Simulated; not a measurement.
All-electron atom: He II in 1s1 (the NIST ground configuration). Calculated with a radial shooting solver on a logarithmic mesh with Libxc functionals: Dirac Kohn-Sham, HCTH/407, spin-unpolarised, spherical densities, point nucleus.

Normalised radial functions P(r) = r R(r) (large component), r in bohr:

| r | 1s1/2 |
|---|---|
| 0.05801 | 0.2856 |
| 0.07316 | 0.3494 |
| 0.09153 | 0.4213 |
| 0.1154 | 0.5064 |
| 0.1456 | 0.6011 |
| 0.1821 | 0.6988 |
| 0.2297 | 0.8013 |
| 0.2896 | 0.8964 |
| 0.3624 | 0.9704 |
| 0.457 | 1.0146 |
| 0.5763 | 1.0112 |
| 0.721 | 0.9523 |
| 0.9093 | 0.8318 |
| 1.147 | 0.6646 |
| 1.435 | 0.4845 |
| 1.809 | 0.3068 |
| 2.282 | 0.1624 |
| 2.854 | 0.0707 |

1s1/2: eigenvalue -39.464 eV, 0 radial nodes, <r> = 0.782 bohr, 90 % of the charge inside 1.40 bohr.

The run behind this took 0.05 s of wall time on one thread (processor not recorded).
